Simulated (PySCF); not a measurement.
A series of related molecules.

All values: PBE0/pcSseg-1 (PySCF) at GFN2-xTB geometries, gas phase, one conformer each.

Question: Rank by the highest Hirshfeld charge on any atom, lowest value first.
A. `C#C[SiH2]O[Si@](C)([SiH3])NC`
B. `C#C[SiH2]O[Si](C)(C)NC`
C. `S([Si](NC)(C)C)[SiH2]C#C`
D. `C[Si@@H](NC)O[SiH2]C#C`
E. `C#C[Si@@H]1C[Si@@](C)(NC)O1`

Answer: C (+0.405 e), A (+0.426 e), D (+0.444 e), E (+0.463 e), B (+0.481 e).

Question: Rank by the highest IAO charge on any atom, lowest value first.
A. `C#C[Si@@H]1C[Si@@](C)(NC)O1`
B. `CN[Si@@H](O[SiH2]C#C)C`
C. `[SiH2](O[Si](C)(NC)C)C#C`
D. `C#C[SiH2]O[Si@](C)([SiH3])NC`
E. `C#C[SiH2]S[Si](C)(C)NC`

Answer: E (+1.097 e), D (+1.137 e), B (+1.245 e), A (+1.339 e), C (+1.372 e).

Question: Rank by HOMO–LUMO gap, lowest first.
A. `C#C[SiH2]S[Si](C)(C)NC`
B. `C#C[SiH2]O[Si](C)(C)N[SiH3]`
C. `C#C[SiH2]O[Si](NC)(C)C`
D. `[SiH2](C#C)O[Si@]([SiH3])(NC)C`

Answer: D (6.10 eV), C (6.22 eV), A (6.45 eV), B (6.73 eV).

All values together:

```csv
SMILES,change,formula,μ (D),HOMO (eV),LUMO (eV),lowest IAO charge (e),highest IAO charge (e),lowest Hirshfeld charge (e),highest Hirshfeld charge (e)
C#C[SiH2]O[Si](C)(C)NC,parent,C5H13NOSi2,0.89,-6.47,-0.25,-0.876 (O),+1.372 (Si),-0.300 (O),+0.481 (Si)
C#C[SiH2]S[Si](C)(C)NC,O replaced by S,C5H13NSSi2,1.61,-6.86,-0.41,-0.730 (C),+1.097 (Si),-0.243 (N),+0.405 (Si)
C#C[Si@@H]1C[Si@@](C)(NC)O1,ring closed by a new C-Si bond,C5H11NOSi2,2.07,-6.71,-0.36,-0.904 (O),+1.339 (Si),-0.337 (O),+0.463 (Si)
C#C[SiH2]O[Si](C)(C)N[SiH3],C replaced by Si,C4H13NOSi3,0.83,-7.12,-0.39,-0.955 (N),+1.375 (Si),-0.337 (N),+0.485 (Si)
C#C[SiH2]O[Si@@H](C)NC,terminal C group replaced by H,C4H11NOSi2,1.38,-6.71,-0.27,-0.882 (O),+1.245 (Si),-0.298 (O),+0.444 (Si)
C#C[SiH2]O[Si@](C)([SiH3])NC,C replaced by Si,C4H13NOSi3,1.41,-6.54,-0.45,-0.874 (O),+1.137 (Si),-0.299 (O),+0.426 (Si)
C#C[SiH2]O[Si@@]1(C)CCN1,ring closed by a new C-C bond,C5H11NOSi2,0.87,-6.49,-0.34,-0.876 (O),+1.334 (Si),-0.304 (O),+0.476 (Si)
```

Conformers: `[CH:1]#[C:2][SiH2:3][O:4][Si:5]([CH3:6])([CH3:7])[NH:8][CH3:9]` with C2–Si3–O4–Si5 14°, Si3–O4–Si5–C6 -12°, O4–Si5–N8–C9 179°; `[CH:1]#[C:2][SiH2:3][S:4][Si:5]([CH3:6])([CH3:7])[NH:8][CH3:9]` with C2–Si3–S4–Si5 -71°, Si3–S4–Si5–C6 53°, S4–Si5–N8–C9 -63°; `[CH:1]#[C:2][Si@@H:3]1[CH2:4][Si@@:5]([CH3:6])([NH:7][CH3:8])[O:9]1` with C4–Si5–N7–C8 -91°; `[CH:1]#[C:2][SiH2:3][O:4][Si:5]([CH3:6])([CH3:7])[NH:8][SiH3:9]` with C2–Si3–O4–Si5 -46°, Si3–O4–Si5–C6 60°, O4–Si5–N8–Si9 -178°; `[CH:1]#[C:2][SiH2:3][O:4][Si@@H:5]([CH3:6])[NH:7][CH3:8]` with C2–Si3–O4–Si5 52°, Si3–O4–Si5–C6 -37°, O4–Si5–N7–C8 50°; `[CH:1]#[C:2][SiH2:3][O:4][Si@:5]([CH3:6])([SiH3:7])[NH:8][CH3:9]` with C2–Si3–O4–Si5 -35°, Si3–O4–Si5–C6 -161°, O4–Si5–N8–C9 -178°; `[CH:1]#[C:2][SiH2:3][O:4][Si@@:5]1([CH3:6])[CH2:7][CH2:8][NH:9]1` with C2–Si3–O4–Si5 -7°, Si3–O4–Si5–C6 -179°.

Q: Give the shifts from the parent, `C#C[SiH2]O[Si](C)(C)NC`.

A: 
```csv
SMILES,change in μ (D),change in HOMO (eV),change in LUMO (eV)
C#C[SiH2]S[Si](C)(C)NC,+0.72,-0.39,-0.16
C#C[Si@@H]1C[Si@@](C)(NC)O1,+1.18,-0.24,-0.11
C#C[SiH2]O[Si](C)(C)N[SiH3],-0.06,-0.65,-0.14
C#C[SiH2]O[Si@@H](C)NC,+0.49,-0.24,-0.02
C#C[SiH2]O[Si@](C)([SiH3])NC,+0.52,-0.07,-0.20
C#C[SiH2]O[Si@@]1(C)CCN1,-0.02,-0.02,-0.09
```

Timing: 7 timed runs behind this (PBE0/pcSseg-1 NMR shielding; inputs of 19 to 22 atoms) took 87 s to 2.2 min of wall time each (median 1.7 min), on one thread of Arm Neoverse N1. The hosts were shared with other jobs.
